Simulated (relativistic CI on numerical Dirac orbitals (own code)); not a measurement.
Electric-dipole transitions in Sg⁷⁴⁺

These numbers are calculated, not measured: Dirac-Coulomb-Breit CI, KLI orbitals optimised for each configuration, QED by a radiative potential, unscaled Slater integrals (own radial code, finite nucleus).

CI space (outside the closed core [Ar] 3d10): 4s2.4p2, 4s2.4p.4d, 4s.4p3, 4s2.4d2, 4s2.4p.4f, 4p4, 4s.4p2.4d, 4s2.4f2, 4s.4p2.4f, 4p2.4d2, 4s2.4d.4f, 4s.4p.4d2, 4p3.4d, 4p2.4f2, 4s.4p.4d.4f, 4p3.4f, 4s.4p.4f2, 4s2.4d.5s, 4s2.4p.5s, 4p2.4d.4f, 4s2.4f.5s, 4s2.4p.5p, 4s.4p.4d.5s, 4p3.5s, 4s2.4p.5d, 4s.4p2.5s, 4s.4p.4f.5s, 4s2.4p.5f, 4s2.4p.5g, 4p2.4d.5s, 4s.4p2.5p, 4s2.5s2, 4p2.4f.5s, 4s.4p2.5d, 4s2.4p.6s, 4s.4p2.5f. Levels of other configurations are missing.

| λ vac (nm) | Lower | Upper | A (s⁻¹) | gf | Branching (%) |
| --- | --- | --- | --- | --- | --- |
| 1.2405 | 4s2.4p.4d 3F°_2 [6] | 4s2.4d2 3F_2 [55] | 2.19e+13 | 2.53e+00 | 43.6 |
| 1.2542 | 4s.4p2.4d 3D_2 [11] | 4s.4p.4d2 3D°_2 [93] | 3.72e+13 | 4.39e+00 | 88.2 |
| 1.2546 | 4s2.4p2 3P_0 [1] | 4s2.4p.4d 3D°_1 [7] | 3.43e+13 | 2.43e+00 | 99.9 |
| 1.2574 | 4s2.4p2 3P_1 [2] | 4s2.4p.4d 3P°_1 [33] | 2.27e+13 | 1.62e+00 | 87.8 |
| 1.2588 | 4s.4p3 1P°_1 [5] | 4s.4p2.4d 3F_2 [52] | 1.88e+13 | 2.23e+00 | 45.3 |
| 1.2617 | 4s.4p3 1P°_1 [5] | 4s.4p2.4d 3D_1 [51] | 3.25e+13 | 2.33e+00 | 76.9 |
| 1.2621 | 4s.4p3 3P°_2 [4] | 4s.4p2.4d 3D_2 [48] | 2.60e+13 | 3.10e+00 | 93.1 |
| 1.2657 | 4s2.4p.4f 3G_4 [19] | 4s2.4d.4f 3H°_5 [168] | 2.21e+13 | 5.84e+00 | 97.5 |
| 1.2659 | 4s.4p2.4f 3F°_4 [28] | 4s.4p.4d.4f 3G_5 [240] | 2.61e+13 | 6.90e+00 | 97.7 |
| 1.2679 | 4s.4p3 3P°_2 [4] | 4s.4p2.4d 1F_3 [46] | 1.31e+13 | 2.21e+00 | 62.3 |
| 1.2681 | 4s2.4p2 1D_2 [3] | 4s2.4p.4d 3F°_3 [31] | 1.96e+13 | 3.31e+00 | 99.9 |
| 1.2701 | 4s2.4p2 1D_2 [3] | 4s2.4p.4d 3D°_2 [30] | 1.88e+13 | 2.27e+00 | 60.6 |
| 1.2735 | 4s.4p2.4f 3F°_3 [24] | 4s.4p.4d.4f 3G_4 [214] | 2.44e+13 | 5.34e+00 | 94.8 |
| 1.2746 | 4s2.4p.4f 3G_3 [15] | 4s2.4d.4f 3H°_4 [153] | 2.47e+13 | 5.41e+00 | 98.9 |
| 1.2803 | 4s2.4p.4d 3F°_3 [9] | 4s2.4d2 1G_4 [77] | 1.55e+13 | 3.44e+00 | 99.1 |
| 1.2847 | 4s2.4p.4d 3D°_1 [7] | 4s2.4d2 3F_2 [55] | 2.82e+13 | 3.48e+00 | 56.1 |
| 1.3701 | 4s2.4p.4d 3F°_2 [6] | 4s.4p2.4d 3G_3 [50] | 1.12e+13 | 2.21e+00 | 52.7 |
| 1.3746 | 4s2.4p2 1D_2 [3] | 4s.4p3 1D°_2 [26] | 1.31e+13 | 1.85e+00 | 95.5 |
| 1.3844 | 4s2.4p.4d 3D°_1 [7] | 4s.4p2.4d 3F_2 [52] | 1.81e+13 | 2.61e+00 | 43.8 |
| 1.3964 | 4s2.4p.4d 3P°_2 [8] | 4s.4p2.4d 3D_3 [64] | 1.52e+13 | 3.12e+00 | 90.9 |

Terms are leading LS components. Brackets give the number of a level in order of energy, since labels repeat. The list gives strong lines, with weight on those to low levels, without lines whose two gauges differ by over a factor of 2.5, among the lowest 400 of 1751 levels, so that lines to higher ones, which can be the strongest, are missing. Levels whose partners in the same complex of configurations lie outside the list can be far off, and so can their lines. Rates are taken at the computed energies, electric ones in the length gauge.

At this charge energies of transitions that change n are usually good to better than 1 %, and those within a shell (Δn = 0) to a few per cent.

(1) From the table, what is the radiative lifetime of 4s2.4d2 3F_2?

Results:

(1) The listed rates from this level add up to about 5.01e+13 s⁻¹, 100 % of its decay; with all channels τ = 1.99e-14 s.

LS names give the leading component of a level, which can be under half, so a name can repeat, a term be missing and a line seem to break the LS rules.

Run time: the run behind this needed 2.5 s on one thread (processor not recorded).
